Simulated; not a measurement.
A set of 12 reactions (atomization), with CCSD(T)/CBS values in kJ/mol:

| reaction | ΔE |
| --- | --- |
| `C=CCCCC` → 6 C• + 12 H• | 7290.7 |
| `[SiH3]I` → 3 H• + I• + Si• | 1310.0 |
| `C=N[SiH2]C` → 2 C• + 7 H• + N• + Si• | 4028.7 |
| `Cl[CH2][AlH][Cl]` → Al• + C• + 2 Cl• + 3 H• | 2226.8 |
| `C=C(Cl)OCC` → 4 C• + Cl• + 7 H• + O• | 5135.2 |
| `Cl[Si]([SeH])([SeH])[SeH]` → Cl• + 3 H• + 3 Se• + Si• | 2271.6 |
| `[AlH2][SeH]` → Al• + 3 H• + Se• | 1248.4 |
| `Fc1ccccc1` → 6 C• + F• + 5 H• | 5745.4 |
| `COCOC=O` → 3 C• + 6 H• + 3 O• | 4906.6 |
| `[OH][Ga]([OH])[SH]` → Ga• + 3 H• + 2 O• + S• | 2349.1 |
| `[CH3][GeH2][CH3]` → 2 C• + Ge• + 8 H• | 3775.1 |
| `C=C/C=C/C` → 5 C• + 8 H• | 5469.4 |

Program: an electronic-structure code. Geometries: PBE0-D4/def2-TZVP. ΔE: electronic, gas phase. CCSD(T)/CBS adds triple-zeta CCSD(T) − MP2 to the extrapolated MP2 energy (def2 sets, frozen cores). This one scheme is used for every species, atoms too. Functionals use def2-TZVPP. B3LYP here is the variant with VWN-RPA as its local correlation; programs differ in this. No spin–orbit coupling; open shells (•) take unrestricted orbitals. Spin–orbit coupling would lower the free atoms: a little for Al, C, Cl, F, O, S, Si; clearly for Ga, Ge, Se; strongly for I. Elements past krypton have def2 core potentials. For Ga, Ge, I, Se outer-core shells are correlated without core-valence functions, so the limit isn't a true one: a few kJ/mol of doubt a bond, and 10 to 20 or more in all where bonds break to atoms. Scalar relativity is left out up to krypton. Each species was taken in one conformer, which may not be the lowest. Close contacts that the SMILES don't draw, and that count in the energies: Al···Cl 2.46 Å in `Cl[CH2][AlH][Cl]`.

Q: Give the mean, mean absolute and largest difference (level minus CCSD(T)/CBS, kJ/mol) for: PBE0-D4, B3LYP-D4, ωB97X-V, PBE, r2SCAN, HF/def2-TZVPP, MP2/def2-TZVPP, SCS-MP2/def2-TZVPP, CCSD(T)/def2-TZVPP, HF/def2-QZVPP, MP2/def2-QZVPP, SCS-MP2/def2-QZVPP, HF/CBS(def2), CCSD/CBS(def2). (Best estimate.)

A: The calculation gave: 
| level | mean | mean absolute | largest |
| --- | --- | --- | --- |
| PBE0-D4 | 12.0 | 41.9 | 126.1 |
| B3LYP-D4 | -8.6 | 25.1 | -62.1 |
| ωB97X-V | 3.0 | 9.3 | 21.8 |
| PBE | 55.9 | 77.0 | 230.6 |
| r2SCAN | 7.3 | 19.5 | 68.0 |
| HF/def2-TZVPP | -1024.2 | 1024.2 | -1750.1 |
| MP2/def2-TZVPP | -33.7 | 43.2 | -80.4 |
| SCS-MP2/def2-TZVPP | -57.9 | 57.9 | -99.0 |
| CCSD(T)/def2-TZVPP | -95.2 | 95.2 | -147.7 |
| HF/def2-QZVPP | -1020.7 | 1020.7 | -1744.9 |
| MP2/def2-QZVPP | 22.2 | 38.4 | 129.0 |
| SCS-MP2/def2-QZVPP | 4.7 | 15.4 | 34.0 |
| HF/CBS(def2) | -1020.2 | 1020.2 | -1744.0 |
| CCSD/CBS(def2) | -59.4 | 59.4 | -113.4 |

The largest T1 diagnostic in the set is 0.018, for Al• (customary mark 0.045).

CCSD(T)/CBS is a level of theory with its own doubt, and the functionals carry their triple-zeta basis error, so these figures describe this set and don't rank the functionals.

Wall-clock times of runs on species here (5 to 18 atoms): PBE0-D4/def2-TZVPP single point (12 runs), 1.4 to 13 s each on 2 to 4 threads, plus one NVIDIA H100 GPU for 2 of the runs; B3LYP-D4/def2-TZVPP single point (12 runs), 1.8 to 18 s each on 2 to 4 threads, plus one NVIDIA H100 GPU for 2 of the runs; MP2/def2-QZVPP single point (10 runs), 6.5 to 42 s each on 2 to 4 threads, plus one NVIDIA H100 GPU for 3 of the runs; CCSD(T)/def2-TZVPP single point (12 runs), 7.5 s to 5.1 min each on 2 to 4 threads, plus one NVIDIA H100 GPU for 5 of the runs; CCSD(T)/def2-QZVPP single point (2 runs), 27 to 28 s each on one NVIDIA H100 GPU, with 2 threads; PBE0-D4/def2-TZVP vibrational analysis (8 runs), 34 s to 4.7 min each on 2 to 4 threads. They ran on various AMD EPYC, Arm Neoverse and Intel Xeon processors (where recorded). Some hosts and some GPUs were shared, and the program was a development build.
